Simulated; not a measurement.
# Nudged elastic band run: BBrClH3

The input (input.yaml):

```yaml
crystal:
  periodic: [false, false, false]
  atoms:
    - { symbol: B, position_ang: [0.009817, 0.251612, -0.099819] }
    - { symbol: H, position_ang: [0.204394, 0.766399, 0.979477] }
    - { symbol: H, position_ang: [0.902322, -0.047083, -0.863462] }
    - { symbol: Cl, position_ang: [-1.646274, 0.224483, -0.711321] }
    - { symbol: Br, position_ang: [0.289745, -2.277908, 1.106169] }
    - { symbol: H, position_ang: [-0.757105, -1.977502, 2.043155] }
basis:
  gaussian: { orbitals: def2-SVP }
hamiltonian:
  xc: pbe
  dispersion: d4
neb:
  order_check: false
  images: 7
  f_tol: 0.05
  max_iterations: 60
  final_atoms:
    - { symbol: B, position_ang: [0.00156782, -0.69261633, -0.61332017] }
    - { symbol: H, position_ang: [-0.49182541, 0.39193697, 2.36509586] }
    - { symbol: H, position_ang: [1.02887209, -0.05696335, -0.57043696] }
    - { symbol: Cl, position_ang: [-1.50510662, 0.11040266, -0.98434714] }
    - { symbol: Br, position_ang: [0.06298995, -2.57052909, -0.28223747] }
    - { symbol: H, position_ang: [-0.09359883, -0.24222986, 2.53944488] }
  initial_path:
    images:
      - { positions_ang: [[0.009817, 0.251612, -0.099819], [0.204394, 0.766399, 0.979477], [0.902322, -0.047083, -0.863462], [-1.646274, 0.224483, -0.711321], [0.289745, -2.277908, 1.106169], [-0.757105, -1.977502, 2.043155]] }
      - { positions_ang: [[-0.00269772, 0.18889736, -0.07816844], [0.16090812, 0.58022725, 1.11586202], [0.91698441, -0.02661658, -0.81144054], [-1.65736747, 0.14892401, -0.75033261], [0.16374379, -2.25835916, 1.02050409], [-0.57867212, -1.69307188, 1.95777448]] }
      - { positions_ang: [[-0.01521245, 0.12618271, -0.05651787], [0.11742224, 0.3940555, 1.25224704], [0.93164682, -0.00615016, -0.75941909], [-1.66846095, 0.07336502, -0.78934423], [0.03774258, -2.23881032, 0.93483918], [-0.40023924, -1.40864175, 1.87239397]] }
      - { positions_ang: [[-0.02772717, 0.06346807, -0.03486731], [0.07393635, 0.20788375, 1.38863206], [0.94630923, 0.01431626, -0.70739763], [-1.67955442, -0.00219397, -0.82835584], [-0.08825864, -2.21926148, 0.84917427], [-0.22180636, -1.12421163, 1.78701345]] }
      - { positions_ang: [[-0.04024189, 0.00075342, -0.01321675], [0.03045047, 0.021712, 1.52501708], [0.96097164, 0.03478268, -0.65537618], [-1.69064789, -0.07775296, -0.86736745], [-0.21425985, -2.19971264, 0.76350936], [-0.04337348, -0.8397815, 1.70163293]] }
      - { positions_ang: [[-0.02978947, -0.17258902, -0.1632426], [-0.1001185, 0.11426825, 1.73503678], [0.97794675, 0.01184617, -0.63414137], [-1.64426257, -0.03071406, -0.89661238], [-0.1449474, -2.29241675, 0.50207266], [-0.05592982, -0.69039359, 1.91108592]] }
      - { positions_ang: [[-0.01933704, -0.34593146, -0.31326846], [-0.23068747, 0.20682449, 1.94505647], [0.99492187, -0.01109034, -0.61290657], [-1.59787725, 0.01632485, -0.9258573], [-0.07563495, -2.38512086, 0.24063595], [-0.06848615, -0.54100568, 2.1205389]] }
      - { positions_ang: [[-0.00888461, -0.5192739, -0.46329431], [-0.36125644, 0.29938073, 2.15507616], [1.01189698, -0.03402684, -0.59167176], [-1.55149194, 0.06336376, -0.95510222], [-0.0063225, -2.47782498, -0.02080076], [-0.08104249, -0.39161777, 2.32999189]] }
      - { positions_ang: [[0.00156782, -0.69261633, -0.61332017], [-0.49182541, 0.39193697, 2.36509586], [1.02887209, -0.05696335, -0.57043696], [-1.50510662, 0.11040266, -0.98434714], [0.06298995, -2.57052909, -0.28223747], [-0.09359883, -0.24222986, 2.53944488]] }
```

Run as:

```bash
$ dft run input.yaml --threads 1 --pin off --max-ram 2048MiB --backend cpu --events-out ev --progress --plain --runs-dir out
```

Output, in part (warnings, iteration lines, the closing report on the highest movable image, with atoms numbered from 0):

```
NEB end point (image 0): max|allowed force component| = 2.676e-2 eV/Å (the criterion of neb.relax_end_points is 1.000e-2)
NEB end point (image 8): max|allowed force component| = 1.744e-2 eV/Å (the criterion of neb.relax_end_points is 1.000e-2)
NEB iter   1: max|band force component| = 3.841e0 eV/Å  barrier→ = 1.7781 eV  barrier← = 2.4034 eV  Δτ_max = 0.1975 Å  (215 SCF iters)
NEB iter   2: max|band force component| = 1.917e0 eV/Å  barrier→ = 0.7068 eV  barrier← = 1.3321 eV  Δτ_max = 0.2000 Å  (217 SCF iters)
NEB iter   3: max|band force component| = 9.257e-1 eV/Å  barrier→ = 0.2788 eV  barrier← = 0.9041 eV  Δτ_max = 0.2000 Å  (205 SCF iters)
NEB iter   4: max|band force component| = 8.053e-1 eV/Å  barrier→ = 0.2376 eV  barrier← = 0.8629 eV  Δτ_max = 0.1344 Å  (184 SCF iters)
NEB iter   5: max|band force component| = 5.046e-1 eV/Å  barrier→ = 0.2804 eV  barrier← = 0.9057 eV  Δτ_max = 0.1916 Å  (192 SCF iters)
NEB iter   6: max|band force component| = 1.935e0 eV/Å  barrier→ = 0.2499 eV  barrier← = 0.8751 eV  Δτ_max = 0.1021 Å  (183 SCF iters)
NEB iter   7: max|band force component| = 5.564e-1 eV/Å  barrier→ = 0.2840 eV  barrier← = 0.9093 eV  Δτ_max = 0.0891 Å  (181 SCF iters)
NEB iter   8: max|band force component| = 3.354e-1 eV/Å  barrier→ = 0.2740 eV  barrier← = 0.8993 eV  CI = image 4  Δτ_max = 0.1994 Å  (180 SCF iters)
NEB iter   9: max|band force component| = 2.571e0 eV/Å  barrier→ = 0.4949 eV  barrier← = 1.1202 eV  CI = image 2  Δτ_max = 0.0995 Å  (191 SCF iters)
NEB iter  10: max|band force component| = 2.133e0 eV/Å  barrier→ = 0.3449 eV  barrier← = 0.9702 eV  CI = image 2  Δτ_max = 0.2000 Å  (180 SCF iters)
NEB iter  11: max|band force component| = 1.155e0 eV/Å  barrier→ = 0.2627 eV  barrier← = 0.8880 eV  CI = image 4  Δτ_max = 0.1829 Å  (189 SCF iters)
NEB iter  12: max|band force component| = 2.595e-1 eV/Å  barrier→ = 0.2702 eV  barrier← = 0.8955 eV  CI = image 4  Δτ_max = 0.2000 Å  (183 SCF iters)
NEB iter  13: max|band force component| = 4.855e-1 eV/Å  barrier→ = 0.2715 eV  barrier← = 0.8967 eV  CI = image 4  Δτ_max = 0.1005 Å  (179 SCF iters)
NEB iter  14: max|band force component| = 4.391e-1 eV/Å  barrier→ = 0.2717 eV  barrier← = 0.8970 eV  CI = image 4  Δτ_max = 0.0891 Å  (168 SCF iters)
NEB iter  15: max|band force component| = 3.535e-2 eV/Å  barrier→ = 0.2717 eV  barrier← = 0.8970 eV  CI = image 4  Δτ_max = 0.0000 Å  (348 SCF iters)
Total energy: -83264.40928325 eV, -3059.9106025159 hartree
Atom 0 at    -0.113665    -0.171405     0.089308 Å, force     0.001230    -0.013410    -0.007241 eV/Å
Atom 1 at    -0.077375     0.277592     1.291870 Å, force    -0.001297     0.003724     0.003506 eV/Å
Atom 2 at     0.951677    -0.059652    -0.464977 Å, force     0.001262     0.002482     0.001786 eV/Å
Atom 3 at    -1.653605     0.164917    -0.707294 Å, force     0.000254     0.001077     0.003796 eV/Å
Atom 4 at    -0.015847    -2.399940     0.822425 Å, force    -0.000278    -0.002664    -0.005021 eV/Å
Atom 5 at    -0.088286    -0.871510     1.422867 Å, force    -0.001170     0.008792     0.003174 eV/Å
Dipole moment:     0.094586     0.060680     0.238422 e Å
```

It converged. A vibrational analysis at the climbing image gives one clearly imaginary mode, 439i cm⁻¹: a first-order saddle point. The orbitals stay closed-shell, which can raise the energy where a bond breaks towards radicals; this wasn't checked here.

Final band (atoms are numbered from 1 in the order of the input):

```
image  path coordinate (Å)  energy (kJ/mol)  B1–H2 (Å)  Br5–H6 (Å)  B1–Br5 (Å)
    0                 0.00              0.0       1.21        1.44        2.82
    1                 0.60              0.8       1.21        1.44        2.87
    2                 1.20              3.9       1.22        1.44        3.01
    3                 1.81              9.3       1.22        1.46        2.89
    4                 2.41             26.2       1.28        1.64        2.35
    5                 3.01            -10.9       1.58        2.20        2.02
    6                 3.62            -42.2       2.19        2.67        1.93
    7                 4.23            -57.6       2.75        3.15        1.91
    8                 4.84            -60.3       3.21        3.66        1.91
```

Run time: 3.4 min on 1 thread of Intel(R) Xeon(R) Platinum 8259CL CPU @ 2.50GHz (Skylake/Cascade Lake) (shared host), peak memory 0.16 GiB.
